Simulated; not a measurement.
Reaction (silylene loss): `C[O][Hf]([NH2])([OH])[O][SiH3]` → `C[O][Hf]([NH2])([OH])[OH]` + `[SiH2]`

Isolated molecules relaxed with PBE0-D4/def2-TZVP; ΔE leaves out vibrations. CBS: MP2 limit from def2 TZ/QZ plus the TZ coupled-cluster correction, frozen cores. This one scheme is used for every species. DFT in def2-TZVPP. HSE06 is defined as in plane-wave codes. def2 core potentials past Kr. For Hf outer-core shells are correlated without core-valence functions, which leaves a few kJ/mol of doubt a bond. One conformer a species, not always the lowest.

| level | ΔE (eV) |
| --- | --- |
| r2SCANh-D4 | 3.86 |
| r2SCAN0-D4 | 3.89 |
| CAM-B3LYP-D4 | 3.74 |
| revPBE | 3.34 |
| r2SCANh | 3.84 |
| HSE06 | 3.63 |
| CCSD(T)/def2-TZVPP | 3.64 |
| HF/CBS(def2) | 3.72 |

(1) What does CCSD(T)/CBS give? (Estimate.)

Largest T1 diagnostic among the species: 0.015.

Answers

(1) The calculation gave: +3.67 eV. The listed levels differ from it by 0.19, 0.22, 0.07, -0.33, 0.17, -0.04, -0.03, 0.05 eV.

From PBE to PBE0 (25 % exact exchange), in def2-TZVPP and without D4, ΔE moves by +0.15 eV. At CCSD(T), def2-SVP lies −0.18 eV from the extrapolated value and def2-TZVPP −0.03 eV.

CCSD(T)/CBS has its own doubt, a few kJ/mol and more with outer-core shells, so smaller differences from it don't rank the levels.

Wall-clock times of runs on species here: PBE0-D4/def2-TZVP vibrational analysis (3 runs), 0.9 s to 2.5 min each. They ran on 2 threads of AMD EPYC 7R13 (where recorded), plus one NVIDIA H100 GPU for 2 of the runs. Some shared hosts and GPUs; development build.
